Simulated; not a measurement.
Results of a calculation; reference values are marked as such.
All-electron atom: Pd II in [Ar] 3d10 4s1 4p6 4d10 (not the ground configuration). Code: a radial shooting solver on a logarithmic mesh with Libxc functionals. Model: scalar-relativistic Kohn-Sham, BLYP, spin-polarised, spherical densities, finite nucleus; open shells are filled with parallel spins first (spin-orbit coupling, left out, can overturn this in heavy ions); Fermi nuclear charge, rms radius 4.5318 fm.

X-ray form factor f0, the Fourier transform of the density (f0(0) = 45):

sin(theta)/lambda (1/angstrom),f0 (electrons)
0.05,44.344
0.1,42.538
0.15,39.970
0.2,37.067
0.25,34.161
0.3,31.453
0.4,26.940
0.5,23.621
0.6,21.193
0.8,17.721
1,14.891
1.25,11.753
1.5,9.273
2,6.450

Time and hardware: the run behind this took 0.17 s on one thread (processor not recorded).
